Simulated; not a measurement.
No2+, configuration [Xe] 4f14 5d10 5f14 6s1.5 6p6 6d0.5 (fractional occupations, a model configuration). Calculated with a radial shooting solver on a logarithmic mesh with Libxc functionals: scalar-relativistic Kohn-Sham, r2SCAN, spin-polarised, spherical densities, finite nucleus; open shells are filled with parallel spins first (spin-orbit coupling, left out, can overturn this in heavy ions); meta-GGA in the generalised Kohn-Sham scheme; Fermi nuclear charge, rms radius 5.9 fm (estimated from 0.836 A^(1/3) + 0.57 fm).

Normalised radial functions P(r) = r R(r), r in bohr:

| r | 6p down |
|---|---|
| 0.002701 | 0.0154 |
| 0.004296 | 0.0305 |
| 0.006832 | 0.0582 |
| 0.01095 | 0.1037 |
| 0.01742 | 0.1575 |
| 0.02771 | 0.1765 |
| 0.04407 | 0.0735 |
| 0.07008 | -0.1602 |
| 0.1115 | -0.2088 |
| 0.1773 | 0.1962 |
| 0.2842 | 0.2186 |
| 0.452 | -0.4459 |
| 0.7189 | -0.0512 |
| 1.143 | 0.8736 |
| 1.818 | 0.7502 |
| 2.892 | 0.2169 |
| 4.599 | 0.0180 |
| 7.374 | 0.0002 |

6p down: eigenvalue -42.841 eV, 4 radial nodes at r = 0.0517, 0.147, 0.332, 0.735 bohr, <r> = 1.53 bohr, 90 % of the charge inside 2.22 bohr.

The run behind this took 0.33 s (wall time) on one thread (processor not recorded).
